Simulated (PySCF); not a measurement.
## C₂H₁₀B₄Si

Geometry:
```tsv
atom	x (Å)	y (Å)	z (Å)
C1	-0.383	-1.104	-0.593
B2	-0.671	0.120	0.262
B3	1.473	0.277	-1.543
B4	0.668	1.265	-0.246
B5	1.070	-0.366	0.105
C6	0.703	-1.027	-1.504
H7	-0.808	-2.084	-0.400
Si8	-1.837	0.125	1.834
H9	-2.559	1.401	2.029
H10	-1.166	-0.115	3.125
H11	-2.905	-0.893	1.778
H12	2.504	0.425	-2.079
H13	1.016	2.260	0.266
H14	1.750	-0.935	0.866
H15	1.050	-1.950	-1.957
H16	-0.675	1.241	-0.370
H17	0.769	1.359	-1.575
```

Method: PySCF, GIAO PBE/def2-SVP magnetisability, rotational g tensor and spin-rotation constants, non-relativistic, gas phase. Geometry: GFN2-xTB.

**Question.** Give the nuclear spin-rotation constants along the inertial axes (H = +C I·J) beside the isotropic shieldings.

**Answer.** Rotational constants 5.3692, 1.4444, 1.2574 GHz. A star marks the isotopologue with that one atom substituted, in its own axes.
```tsv
atom	isotope	Caa (kHz)	Cbb (kHz)	Ccc (kHz)	mean (kHz)	σ (ppm)
B2	11B	1.094	0.308	0.117	0.506	115.2
B3	11B	1.185	0.291	0.133	0.536	112.2
B4	11B	1.084	0.266	0.182	0.511	111.1
B5	11B	0.597	0.148	0.032	0.259	161.1
H7	1H	-0.408	0.099	-0.123	-0.144	24.7
H9	1H	-0.310	-0.051	-0.067	-0.143	27.9
H10	1H	-0.439	-0.131	0.030	-0.180	28.0
H11	1H	-0.349	0.007	-0.107	-0.150	27.8
H12	1H	0.170	-0.116	-0.112	-0.019	27.5
H13	1H	-0.495	0.053	-0.110	-0.184	27.5
H14	1H	-0.548	-0.149	-0.033	-0.243	32.6
H15	1H	-0.124	0.017	-0.118	-0.075	24.7
H16	1H	-0.561	-0.102	-0.149	-0.271	34.1
H17	1H	-0.390	-0.148	-0.148	-0.229	34.1
C1	13C*	2.067	0.596	0.127	0.930	63.4
C6	13C*	2.203	0.544	0.121	0.956	66.5
Si8	29Si*	-2.237	-0.654	-0.581	-1.157	503.5
```
For the geometry as given, no vibrational averaging.

Run time: the PySCF run behind this (17 atoms in its input) took 31 s of wall time on one thread of Intel Xeon 6975P-C, with a peak memory of 0.48 GiB. The host was shared with other jobs, which can slow a run.
